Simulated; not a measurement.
Mo(CO)6 (MoC6O6). Charge 0, multiplicity 1. Geometry PBE-D4/def2-SVP, basis def2-TZVP.

```
atom    x (Å)    y (Å)    z (Å)
 Mo1   0.0007   0.0003  -0.0009
  C2   0.7560   1.8288  -0.5636
  O3   1.1765   2.8595  -0.8794
  C4  -0.7632  -1.8248   0.5604
  O5  -1.1969  -2.8505   0.8750
  C6   1.3362  -0.9443  -1.2479
  O7   2.0881  -1.4803  -1.9453
  C8  -1.3323   0.9374   1.2538
  O9  -2.0813   1.4620   1.9628
 C10  -1.3659   0.0990  -1.5348
 O11  -2.1341   0.1558  -2.3983
 C12   1.3715  -0.0952   1.5294
 O13   2.1447  -0.1476   2.3888
```

| run | HOMO (eV) | LUMO (eV) |
| --- | --- | --- |
| A | -9.11 | 0.12 |
| B | -8.13 | -1.07 |
| C | -6.70 | -2.84 |
| D | -7.39 | -2.05 |
| E | -6.52 | -2.93 |

In the def2 sets Mo takes a core potential; there is no spin–orbit coupling.

Task: The runs used BHLYP, PBE, PBE0, r2SCAN, ωB97X-V. Estimate which is which.

Result: A ωB97X-V (range-separated); B BHLYP (50 % exact exchange); C r2SCAN (0 % exact exchange); D PBE0 (25 % exact exchange); E PBE (0 % exact exchange). Exact exchange lowers occupied and raises empty levels; among semilocal functionals meta-GGAs tend to open the gap a little, and such runs are hard to tell apart. The gap grows from 3.59 eV (PBE) to 9.23 eV (ωB97X-V).

Time and hardware: 5 timed runs behind this (inputs of 13 atoms) took 12 to 40 s of wall time each (median 24 s), on 4 threads of Arm Neoverse V1. Of these: PBE-D4/def2-TZVP single point, 12 s; wB97X-V/def2-TZVP single point, 40 s. The times give a sense of scale, and aren't a controlled comparison. The hosts were shared with other jobs. The program was a development build.
